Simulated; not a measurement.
C$_{7}$H$_{7}$, charge +1, singlet, geometry from GFN2-xTB (a state made from the parent by changing its charge); BLYP/3-21G.

The input:
Input:
```yaml
crystal:
  periodic: [false, false, false]
  atoms:
    - {symbol: C, position_ang: [1.51137813, -0.14909536, -0.27578870]}
    - {symbol: C, position_ang: [1.08751345, -0.12275180, 0.99391285]}
    - {symbol: C, position_ang: [-0.39684115, 0.27035426, 0.96309709]}
    - {symbol: C, position_ang: [-1.20874322, -0.81598068, 0.24234609]}
    - {symbol: C, position_ang: [-0.78544150, -0.84249419, -1.02753972]}
    - {symbol: C, position_ang: [0.23551374, 0.19745139, -0.90168838]}
    - {symbol: C, position_ang: [-0.33422105, 1.35061802, -0.22463752]}
    - {symbol: H, position_ang: [2.43262325, -0.45827011, -0.72585089]}
    - {symbol: H, position_ang: [1.62071060, -0.41132264, 1.88118016]}
    - {symbol: H, position_ang: [-0.81607745, 0.65286790, 1.89116455]}
    - {symbol: H, position_ang: [-1.90479232, -1.47565506, 0.72728006]}
    - {symbol: H, position_ang: [-1.00017235, -1.49461464, -1.84940781]}
    - {symbol: H, position_ang: [-1.31926336, 1.67993488, -0.54152157]}
    - {symbol: H, position_ang: [0.33202123, 2.17844977, -0.00105472]}
basis:
  gaussian:
    orbitals: 3-21G.json
hamiltonian:
  xc: blyp
total_charge: 1
```
The basis file holds 3-21G in the JSON format of the Basis Set Exchange.

The log (banner, timings and long lists left out):

```
Functional definition: BLYP
1050 factors; integrals over basis functions are off by at most 8.4e-4 eV
mean field evaluation 1: about -7305.1665 eV, gradient 7.0e1 eV
mean field evaluation 2: about -7294.6491 eV, gradient 9.2e1 eV
mean field evaluation 4: about -7317.2047 eV, gradient 1.0e1 eV
mean field evaluation 8: about -7317.4304 eV, gradient 3.0e-1 eV
mean field evaluation 16: about -7317.4307 eV, gradient 2.1e-5 eV
mean field -7317.43068401 eV, -268.9106177046 hartree, gradient 2.0e-5 eV, S^2 0.000000; 0 other end points of the search recorded, 0 dependent functions left out
reference -7317.43097740 eV, -268.9106284864 hartree; 24, 24 occupied and 53, 53 virtual orbitals, 1050 factors
Total energy: -7317.43097740 eV, -268.9106284864 hartree
```
